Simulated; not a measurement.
Someone proposes this structure and relaxes it. Tert-butanol (intended: SMILES CC(C)(C)O), reference geometry (rough xTB geometry).

```xyz
15

C     -0.1627    -1.3705    -0.4304
C     -0.1040     0.0108     0.2344
C     -0.6150     1.0799    -0.7393
C      1.3252     0.3283     0.6737
O     -0.8869     0.0150     1.4186
H      0.4764    -1.3962    -1.3087
H      0.1709    -2.1325     0.2699
H     -1.1814    -1.6043    -0.7364
H     -0.5981     2.0565    -0.2603
H      0.0083     1.1129    -1.6283
H     -1.6390     0.8621    -1.0428
H      1.9932     0.3409    -0.1822
H      1.6633    -0.4212     1.3841
H      1.3508     1.2981     1.1635
H     -1.8009    -0.1798     1.1843
```
Charge 0, spin multiplicity 1.

Problem. Where does a relaxation with PBE-D3(BJ)/def2-TZVP, restricted take it?

Solution. After 7 energy evaluations the energy has fallen by 0.87 kcal/mol and the intended bonds are there. The end point (Cs): minimum.

Final geometry:
```xyz
15

C     -0.1616    -1.3761    -0.4290
C     -0.0960     0.0102     0.2200
C     -0.6143     1.0856    -0.7402
C      1.3241     0.3294     0.6794
O     -0.8880     0.0175     1.4304
H      0.4696    -1.4270    -1.3287
H      0.1777    -2.1434     0.2806
H     -1.1935    -1.6157    -0.7312
H     -0.5975     2.0698    -0.2519
H     -0.0015     1.1364    -1.6525
H     -1.6502     0.8679    -1.0455
H      2.0142     0.3480    -0.1755
H      1.6710    -0.4289     1.3949
H      1.3515     1.3098     1.1747
H     -1.8054    -0.1834     1.1746
```

Bonds are judged by distance (1.2 times the sum of covalent radii, 1.32 for bridging hydrogen, 1.5 where pieces are held stiffly; atoms across a flat four-ring of two O, N, S or halogen bridges, and doubly bridged s-block atoms, are not joined).
